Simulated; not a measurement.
Born–Oppenheimer molecular dynamics of CH₈BF₂NO (14 atoms, charge 0, multiplicity 1). It starts from a rough guess of a transition structure, not a stationary point.

Method: UKS PBE0/STO-3G.

```yaml
ensemble: NVE (velocity Verlet)
time_step: 0.5 fs
steps_asked: 150
starting_velocities_drawn_for: 1000 K
seed: 344815
```

Frames 5 fs apart, positions in Å.

Velocities at 10 fs (Å/ps):

```
B -0.38 2.12 0.99
C -10.92 -4.84 -6.88
F 5.25 -7.76 -0.94
F -2.40 1.60 1.36
H 37.99 48.80 28.62
N 3.09 6.60 -5.92
H 30.73 9.69 33.79
O -4.02 -7.25 0.61
H 7.51 20.49 7.32
H -4.07 58.15 -29.73
H -46.06 36.48 33.32
H 35.02 -32.64 22.31
H 13.78 -12.31 27.10
H 26.36 45.62 13.40
```

```xyz
14
Properties=species:S:1:pos:R:3 time_fs=10 energy_less_start_eV=0.009 T=994
B -0.624 0.090 -0.846
C 0.636 -1.098 -0.500
F -1.566 -0.537 -1.634
F -0.136 1.266 -1.378
H -0.286 1.000 1.138
N -1.192 0.616 0.761
H 1.153 0.211 0.152
O 1.219 0.789 1.161
H 0.248 -1.792 -1.248
H 1.660 -0.948 -0.871
H 0.755 -1.710 0.379
H -1.996 1.067 0.970
H -1.271 -0.234 1.365
H 1.508 1.676 0.754
14
Properties=species:S:1:pos:R:3 time_fs=15 energy_less_start_eV=0.003 T=992
B -0.623 0.096 -0.850
C 0.581 -1.110 -0.543
F -1.539 -0.570 -1.631
F -0.149 1.271 -1.369
H -0.086 1.110 1.182
N -1.150 0.619 0.740
H 1.314 0.264 0.362
O 1.203 0.782 1.165
H 0.260 -1.865 -1.302
H 1.551 -0.700 -0.941
H 0.534 -1.499 0.524
H -2.167 1.179 1.087
H -1.187 -0.218 1.375
H 1.587 1.665 0.917
14
Properties=species:S:1:pos:R:3 time_fs=20 energy_less_start_eV=-0.038 T=1028
B -0.618 0.079 -0.872
C 0.501 -1.101 -0.599
F -1.520 -0.589 -1.620
F -0.161 1.274 -1.361
H -0.156 0.892 0.964
N -1.123 0.632 0.750
H 1.445 0.248 0.362
O 1.194 0.804 1.202
H 0.356 -1.985 -1.209
H 1.468 -0.642 -0.853
H 0.476 -1.324 0.436
H -1.871 1.147 0.916
H -1.162 -0.259 1.329
H 1.803 1.703 1.057
14
Properties=species:S:1:pos:R:3 time_fs=25 energy_less_start_eV=0.374 T=766
B -0.614 0.050 -0.917
C 0.433 -1.068 -0.647
F -1.526 -0.597 -1.611
F -0.173 1.277 -1.355
H 0.007 0.980 0.939
N -1.090 0.584 0.736
H 1.684 0.297 0.417
O 1.212 0.848 1.248
H 0.449 -2.107 -1.099
H 1.500 -0.763 -0.803
H 0.515 -1.360 0.454
H -1.923 1.435 0.832
H -1.326 -0.253 1.291
H 1.806 1.560 1.214
14
Properties=species:S:1:pos:R:3 time_fs=30 energy_less_start_eV=-0.465 T=1297
B -0.611 0.043 -0.963
C 0.454 -1.078 -0.637
F -1.573 -0.600 -1.617
F -0.184 1.278 -1.354
H -0.181 0.924 1.068
N -1.076 0.553 0.698
H 1.682 0.372 0.635
O 1.263 0.877 1.287
H 0.336 -2.025 -1.121
H 1.510 -0.871 -0.850
H 0.461 -1.378 0.381
H -1.659 1.335 0.726
H -1.548 -0.145 1.346
H 1.915 1.772 1.441
14
Properties=species:S:1:pos:R:3 time_fs=35 energy_less_start_eV=-0.376 T=1241
B -0.598 0.042 -0.996
C 0.529 -1.117 -0.612
F -1.647 -0.594 -1.633
F -0.196 1.279 -1.362
H -0.092 0.713 1.272
N -1.083 0.507 0.653
H 1.861 0.333 0.585
O 1.321 0.937 1.359
H 0.084 -1.944 -1.291
H 1.560 -0.884 -0.927
H 0.393 -1.403 0.478
H -1.694 1.484 0.582
H -1.680 -0.009 1.371
H 1.863 1.723 1.555
14
Properties=species:S:1:pos:R:3 time_fs=40 energy_less_start_eV=-0.813 T=1514
B -0.588 0.014 -1.008
C 0.575 -1.162 -0.609
F -1.717 -0.570 -1.646
F -0.209 1.281 -1.382
H -0.174 0.603 1.081
N -1.107 0.484 0.643
H 1.920 0.590 0.751
O 1.376 0.969 1.430
H 0.121 -1.847 -1.237
H 1.601 -0.972 -0.920
H 0.485 -1.471 0.399
H -1.464 1.451 0.444
H -1.787 0.006 1.250
H 1.957 1.818 1.601
14
Properties=species:S:1:pos:R:3 time_fs=45 energy_less_start_eV=-0.448 T=1285
B -0.596 -0.034 -1.010
C 0.590 -1.172 -0.635
F -1.762 -0.530 -1.648
F -0.224 1.273 -1.408
H -0.057 0.615 1.031
N -1.133 0.468 0.617
H 2.059 0.676 0.723
O 1.425 1.003 1.513
H 0.287 -2.143 -1.252
H 1.663 -1.063 -0.890
H 0.635 -1.598 0.425
H -1.354 1.481 0.410
H -1.912 -0.059 1.158
H 1.941 1.977 1.655
14
Properties=species:S:1:pos:R:3 time_fs=50 energy_less_start_eV=-0.660 T=1420
B -0.627 -0.071 -1.017
C 0.592 -1.227 -0.679
F -1.779 -0.480 -1.638
F -0.240 1.242 -1.435
H -0.201 0.565 1.155
N -1.123 0.458 0.581
H 2.059 0.745 0.772
O 1.483 1.043 1.588
H 0.541 -2.167 -1.121
H 1.638 -0.981 -0.915
H 0.681 -1.543 0.338
H -1.460 1.532 0.450
H -1.846 -0.006 1.103
H 1.736 1.938 1.705
14
Properties=species:S:1:pos:R:3 time_fs=55 energy_less_start_eV=0.048 T=971
B -0.647 -0.084 -1.035
C 0.598 -1.268 -0.724
F -1.786 -0.433 -1.625
F -0.255 1.185 -1.461
H -0.314 0.549 1.339
N -1.099 0.474 0.549
H 2.046 0.893 0.858
O 1.524 1.052 1.661
H 0.609 -2.332 -1.224
H 1.538 -0.720 -0.992
H 0.625 -1.388 0.414
H -1.526 1.362 0.492
H -1.863 -0.057 1.153
H 1.582 2.233 1.699
14
Properties=species:S:1:pos:R:3 time_fs=60 energy_less_start_eV=0.294 T=820
B -0.631 -0.091 -1.062
C 0.592 -1.279 -0.762
F -1.804 -0.400 -1.616
F -0.259 1.118 -1.490
H -0.265 0.647 1.235
N -1.084 0.462 0.574
H 2.102 1.059 0.802
O 1.547 1.090 1.746
H 0.587 -2.183 -1.242
H 1.397 -0.622 -1.056
H 0.604 -1.308 0.292
H -1.644 1.492 0.474
H -1.776 -0.146 1.007
H 1.445 1.981 1.653
14
Properties=species:S:1:pos:R:3 time_fs=65 energy_less_start_eV=0.124 T=928
B -0.609 -0.121 -1.086
C 0.550 -1.209 -0.801
F -1.837 -0.383 -1.611
F -0.241 1.067 -1.531
H -0.100 0.722 1.084
N -1.084 0.477 0.613
H 2.043 1.034 0.964
O 1.571 1.107 1.808
H 0.535 -2.243 -1.370
H 1.494 -0.701 -1.147
H 0.677 -1.435 0.312
H -1.547 1.279 0.483
H -1.700 -0.303 0.997
H 1.202 2.224 1.719
```

Of the whole run (75 fs, mean temperature of the second half 1180 K): The conserved energy stayed within 1.5 meV per atom of its start (net change -0.58 meV per atom), so the integration is sound. A run of 0.075 ps of so small a system gives no equilibrium averages. The orbitals were unrestricted but ended closed-shell. Limits of this set-up: minimal basis.

Run time: 11 min on 1 thread of Arm Neoverse V1, on a shared host, peak memory 0.15 GiB.
